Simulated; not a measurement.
The multiplicity was assumed; other spin states weren't computed. The geometry has D8h symmetry (within 0.05 Å) and had no frequency check at the DFT level, so a distortion to lower symmetry isn't ruled out.

Species: cyclo-B8N8 (charge 0, multiplicity 1).

Calculation: CAM-B3LYP-D3(BJ)/def2-SVP. No frequencies were computed at this level.

Input:
```yaml
crystal:
  periodic: [false, false, false]
  atoms:
    - { symbol: B, position_ang: [3.243967, -0.004652, -0.002474] }
    - { symbol: N, position_ang: [3.164385, 1.304502, -0.003982] }
    - { symbol: B, position_ang: [2.299634, 2.290597, -0.004619] }
    - { symbol: N, position_ang: [1.315985, 3.158058, -0.005535] }
    - { symbol: B, position_ang: [0.00725, 3.243431, -0.004269] }
    - { symbol: N, position_ang: [-1.301599, 3.160483, -0.003942] }
    - { symbol: B, position_ang: [-2.288212, 2.29644, -0.002505] }
    - { symbol: N, position_ang: [-3.156349, 1.313415, 0.000162] }
    - { symbol: B, position_ang: [-3.244268, 0.004888, 0.001249] }
    - { symbol: N, position_ang: [-3.164097, -1.304193, 0.004037] }
    - { symbol: B, position_ang: [-2.299519, -2.290432, 0.005381] }
    - { symbol: N, position_ang: [-1.31562, -3.157586, 0.005693] }
    - { symbol: B, position_ang: [-0.006959, -3.24363, 0.005282] }
    - { symbol: N, position_ang: [1.301971, -3.161566, 0.003869] }
    - { symbol: B, position_ang: [2.288059, -2.296862, 0.002002] }
    - { symbol: N, position_ang: [3.155273, -1.313093, -0.000349] }
basis:
  gaussian: { orbitals: def2-svp }
hamiltonian:
  xc: cam_b3lyp
  dispersion: d3bj
relax:
  max_steps: 150
```

Output:

```
Functional definition: CAM-B3LYP
2592 factors; integrals over basis functions are off by at most 2.8e-4 eV
680 factors; integrals over basis functions are off by at most 1.1e-6 eV
mean field evaluation 1: about -17291.7829 eV, gradient 1.2e2 eV
mean field evaluation 2: about -17284.8789 eV, gradient 1.3e2 eV
mean field evaluation 4: about -17321.1732 eV, gradient 1.3e0 eV
mean field evaluation 8: about -17321.3814 eV, gradient 4.2e-2 eV
mean field evaluation 16: about -17321.3814 eV, gradient 4.5e-5 eV
mean field -17321.38135716 eV, -636.5490240216 hartree, gradient 4.5e-5 eV, S^2 0.000000; 0 other end points of the search recorded, 0 dependent functions left out
reference -17321.38154937 eV, -636.5490310852 hartree; 48, 48 occupied and 176, 176 virtual orbitals, 2592 factors
relax step   1: F+E_penalty+E_count = -17321.87889682 eV  Δ(F+E_penalty+E_count) = +0.000e0 eV  max|allowed force component| = 4.186e-1 eV/Å  Δτ_max = 0.0000 Å  (29 SCF iters, accepted)
these checks for a lower state are left out or cut short: starts, cluster_reference, orbital_swaps, neighbouring_geometries, increment
2592 factors; integrals over basis functions are off by at most 2.8e-4 eV
680 factors; integrals over basis functions are off by at most 1.1e-6 eV
mean field -17321.40278557 eV, -636.5498115011 hartree, gradient 9.4e-6 eV, S^2 0.000000; 0 other end points of the search recorded, 0 dependent functions left out
reference -17321.40297821 eV, -636.5498185807 hartree; 48, 48 occupied and 176, 176 virtual orbitals, 2592 factors
relax step   2: F+E_penalty+E_count = -17321.90059055 eV  Δ(F+E_penalty+E_count) = -2.169e-2 eV  max|allowed force component| = 3.662e-1 eV/Å  Δτ_max = 0.0048 Å  (34 SCF iters, accepted)
these checks for a lower state are left out or cut short: starts, cluster_reference, orbital_swaps, neighbouring_geometries, increment
2592 factors; integrals over basis functions are off by at most 3.0e-4 eV
680 factors; integrals over basis functions are off by at most 1.1e-6 eV
mean field -17321.46666207 eV, -636.5521589194 hartree, gradient 9.8e-6 eV, S^2 0.000000; 0 other end points of the search recorded, 0 dependent functions left out
reference -17321.46685630 eV, -636.5521660569 hartree; 48, 48 occupied and 176, 176 virtual orbitals, 2592 factors
relax step   3: F+E_penalty+E_count = -17321.96659411 eV  Δ(F+E_penalty+E_count) = -6.600e-2 eV  max|allowed force component| = 7.203e-3 eV/Å  Δτ_max = 0.0341 Å  (32 SCF iters, accepted)
2592 factors; integrals over basis functions are off by at most 3.0e-4 eV
680 factors; integrals over basis functions are off by at most 1.1e-6 eV
mean field evaluation 32: about -17321.4667 eV, gradient 9.8e-6 eV
mean field -17321.46666207 eV, -636.5521589194 hartree, gradient 9.8e-6 eV, S^2 0.000000; 1 other end points of the search recorded, 0 dependent functions left out
reference -17321.46685630 eV, -636.5521660569 hartree; 48, 48 occupied and 176, 176 virtual orbitals, 2592 factors
Total energy: -17321.96678833 eV, -636.5705382204 hartree
Atom 0 at     3.205911    -0.005280    -0.002043 Å, force    -0.006719    -0.002797    -0.001721 eV/Å
Atom 1 at     3.175343     1.308644    -0.003828 Å, force    -0.002390    -0.000208    -0.000119 eV/Å
Atom 2 at     2.271986     2.263266    -0.004941 Å, force    -0.006285    -0.004070     0.001392 eV/Å
Atom 3 at     1.320473     3.169922    -0.005558 Å, force    -0.000437    -0.003072    -0.002554 eV/Å
Atom 4 at     0.006665     3.205590    -0.004960 Å, force    -0.001227    -0.006847     0.004401 eV/Å
Atom 5 at    -1.307235     3.173472    -0.003161 Å, force     0.001578    -0.002867    -0.000966 eV/Å
Atom 6 at    -2.262034     2.270309    -0.001676 Å, force     0.005146    -0.005139    -0.003720 eV/Å
Atom 7 at    -3.168988     1.319106    -0.001139 Å, force     0.002748    -0.001809     0.005704 eV/Å
Atom 8 at    -3.206070     0.005331     0.002171 Å, force     0.007006     0.003482    -0.006348 eV/Å
Atom 9 at    -3.175274    -1.308574     0.003807 Å, force     0.002450    -0.000337     0.001400 eV/Å
Atom 10 at    -2.271860    -2.263143     0.004651 Å, force     0.006093     0.003590     0.003157 eV/Å
Atom 11 at    -1.320378    -3.169830     0.006148 Å, force     0.000582     0.003165    -0.002573 eV/Å
Atom 12 at    -0.006577    -3.205752     0.005054 Å, force     0.000707     0.007203     0.001872 eV/Å
Atom 13 at     1.307331    -3.173786     0.004400 Å, force    -0.002462     0.001984    -0.001971 eV/Å
Atom 14 at     2.261923    -2.270431     0.001699 Å, force    -0.003748     0.006359     0.001616 eV/Å
Atom 15 at     3.168685    -1.319043    -0.000624 Å, force    -0.003042     0.001363     0.000431 eV/Å
Dipole moment:    -0.000034    -0.000060    -0.000047 e Å
```

Cost: around 2.5 core-minutes (rough).
